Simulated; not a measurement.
Species: Si29H35(OH)1 nanodot, groups spread as far apart as possible, charge 0, multiplicity 1, gas phase. Level: PBE0-D3(BJ)/def2-SVP // PBE-D3(BJ)/def2-SVP.  1 Ha = 27.2114 eV.

```tsv
state (all at the geometry of the parent)	total energy (Ha)
parent, N electrons	-8486.55087
N − 1 electrons	-8486.25814
N + 1 electrons	-8486.58725
```

Problem. Work out the vertical ionisation energy, the vertical electron affinity, and from them the chemical potential μ = −(IE + EA)/2, the hardness η = IE − EA and the electrophilicity μ²/(2η).

Solution. IE = E(N − 1) − E(N) = 0.29273 Ha = 7.97 eV. EA = E(N) − E(N + 1) = 0.03638 Ha = 0.99 eV. Both are measured against an electron at rest far away. Fundamental gap IE − EA = 6.98 eV. The basis has no diffuse functions, which puts the anion too high, so the affinity is too small and the gap too large. μ = −(7.97 + 0.99)/2 = -4.48 eV. η = 6.98 eV. μ²/(2η) = 1.44 eV.
